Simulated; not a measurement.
Results of a calculation; reference values are marked as such.
Species: Fm4+. Configuration: [Rn] 5f10.

Code: a radial shooting solver on a logarithmic mesh with Libxc functionals. Model: Dirac Kohn-Sham, PBE, spin-unpolarised, spherical densities, finite nucleus; open shells fill j = l - 1/2 first; Fermi nuclear charge, rms radius 5.89 fm (estimated from 0.836 A^(1/3) + 0.57 fm).

Energy parts (Ry):
total: -69756.0557
kinetic: 89778.0131
electron-nucleus: -183792.2040
Hartree: 25376.5466
exchange-correlation: -1118.4114

Orbitals (lengths in bohr, moments of r in powers of bohr; <r^-3> diverges for s and p1/2; r(90%) holds 90 % of the orbital's charge):
| orbital | occ. | eigenvalue (Ry) | <r^2> | <r^-3> | r(90%) | small-component weight |
|---|---|---|---|---|---|---|
| 1s1/2 | 2 | -10450.39 | 0.0002052 | - | 0.0225 | 1.55e-01 |
| 2s1/2 | 2 | -2019.299 | 0.002977 | - | 0.0789 | 3.72e-02 |
| 2p1/2 | 2 | -1956.087 | 0.002004 | - | 0.0677 | 3.75e-02 |
| 2p3/2 | 4 | -1526.411 | 0.003160 | 48060 | 0.0828 | 3.05e-02 |
| 3s1/2 | 2 | -525.4892 | 0.01934 | - | 0.192 | 1.29e-02 |
| 3p1/2 | 2 | -495.8655 | 0.01719 | - | 0.184 | 1.29e-02 |
| 3p3/2 | 4 | -394.7230 | 0.02321 | 12370 | 0.212 | 1.08e-02 |
| 3d3/2 | 4 | -348.0129 | 0.01722 | 2220 | 0.188 | 1.07e-02 |
| 3d5/2 | 6 | -328.5782 | 0.01880 | 1619 | 0.196 | 1.03e-02 |
| 4s1/2 | 2 | -142.6499 | 0.08817 | - | 0.400 | 4.85e-03 |
| 4p1/2 | 2 | -128.8064 | 0.08689 | - | 0.400 | 4.75e-03 |
| 4p3/2 | 4 | -101.3481 | 0.1125 | 3420 | 0.454 | 3.96e-03 |
| 4d3/2 | 4 | -79.46669 | 0.1095 | 586.6 | 0.456 | 3.74e-03 |
| 4d5/2 | 6 | -74.59109 | 0.1173 | 415.0 | 0.471 | 3.55e-03 |
| 4f5/2 | 6 | -45.76117 | 0.1061 | 107.6 | 0.464 | 3.21e-03 |
| 4f7/2 | 8 | -44.40685 | 0.1097 | 99.52 | 0.471 | 3.14e-03 |
| 5s1/2 | 2 | -35.43297 | 0.3601 | - | 0.800 | 1.68e-03 |
| 5p1/2 | 2 | -29.69802 | 0.3831 | - | 0.829 | 1.58e-03 |
| 5p3/2 | 4 | -22.57631 | 0.4961 | 882.0 | 0.944 | 1.28e-03 |
| 5d3/2 | 4 | -14.15912 | 0.5972 | 130.2 | 1.05 | 1.07e-03 |
| 5d5/2 | 6 | -13.09965 | 0.6428 | 90.37 | 1.09 | 1.00e-03 |
| 5f5/2 | 6 | -3.83410 | 1.226 | 13.45 | 1.59 | 5.72e-04 |
| 5f7/2 | 4 | -3.67267 | 1.292 | 12.12 | 1.63 | 5.47e-04 |
| 6s1/2 | 2 | -7.67400 | 1.678 | - | 1.74 | 4.28e-04 |
| 6p1/2 | 2 | -5.89716 | 2.025 | - | 1.92 | 3.53e-04 |
| 6p3/2 | 4 | -4.66741 | 2.755 | 145.2 | 2.24 | 2.59e-04 |

The highest occupied level is 5f7/2 at -49.969 eV. Summed over all electrons, <r^2> = 44.50 bohr^2, which gives a Langevin (diamagnetic) susceptibility term of -35.2 x 10^-6 cm^3/mol. For comparison, the ionisation energy in NIST's Atomic Spectra Database is 55 eV (theoretical). In exact Kohn-Sham theory the highest level is minus the ionisation energy, but local and semilocal functionals leave it too shallow, through self-interaction and a potential that decays too fast; potentials with the right tail come closer. The electron density at the nucleus is 1.218e+07 e/bohr^3. The density falls to 0.001 e/bohr^3 at r = 3.18 bohr.

Beside tabulated values, note that spin-unpolarised runs miss the spin-polarisation part of the exchange energy of open shells.

Time and hardware: the calculation behind this took 0.21 s of wall time on one thread (processor not recorded).
